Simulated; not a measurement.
Values are calculated unless marked as measured or tabulated.
Numerical settings for the neptunium ion Np90+, [He] 2s1. Code: a radial shooting solver on a logarithmic mesh with Libxc functionals. Model: scalar-relativistic Kohn-Sham, BLYP, spin-polarised, spherical densities, point nucleus; open shells are filled with parallel spins first (spin-orbit coupling, left out, can overturn this in heavy ions). The defaults (mesh step 0.008 in ln r, mesh end at 40 bohr or more with all orbitals vanishing there, Anderson mixing 0.5 over 9 steps, a residual threshold with the energy settled to 1e-9 hartree or 1e-11 of itself, here a cap of 90 iterations) give E = -11146.7556 hartree and 2s at -33688 eV in 9 iterations. Run on one thread of a shared host, so times are rough (Arm Neoverse V2): 0.04 s of CPU time, 0.04 s wall, 9 iterations on 2476 mesh points. Changes against that run (0 stands for a change within the tolerance of the run):

[
 {"setting": "mesh step in ln r 0.012", "iterations": "9", "converged": "yes", "E (mhartree)": "0", "e(2s) (meV)": "0", "CPU (s)": "0.03"},
 {"setting": "mesh step in ln r 0.003", "iterations": "9", "converged": "yes", "E (mhartree)": "0", "e(2s) (meV)": "0", "CPU (s)": "0.1"},
 {"setting": "mesh step in ln r 0.2", "iterations": "90", "converged": "no", "E (mhartree)": "diverged", "e(2s) (meV)": "-", "CPU (s)": "0.1"},
 {"setting": "residual threshold 0.1", "iterations": "7", "converged": "yes", "E (mhartree)": "0", "e(2s) (meV)": "0", "CPU (s)": "0.04"},
 {"setting": "residual threshold 0.01", "iterations": "7", "converged": "yes", "E (mhartree)": "0", "e(2s) (meV)": "0", "CPU (s)": "0.04"},
 {"setting": "mixing 1.5", "iterations": "9", "converged": "yes", "E (mhartree)": "0", "e(2s) (meV)": "0", "CPU (s)": "0.04"},
 {"setting": "linear mixing, mixing 0.2", "iterations": "90", "converged": "no", "E (mhartree)": "0", "e(2s) (meV)": "0", "CPU (s)": "0.33"},
 {"setting": "linear mixing, mixing 0.8", "iterations": "16", "converged": "yes", "E (mhartree)": "0", "e(2s) (meV)": "0", "CPU (s)": "0.07"},
 {"setting": "mixing history 20", "iterations": "9", "converged": "yes", "E (mhartree)": "0", "e(2s) (meV)": "0", "CPU (s)": "0.04"},
 {"setting": "iteration cap 3", "iterations": "3", "converged": "no", "E (mhartree)": "+1.83", "e(2s) (meV)": "-1.49e+03", "CPU (s)": "0.02"}
]

No run marked as converged misses the energy by more than 1 mhartree. A mesh that ends early acts as a hard wall.
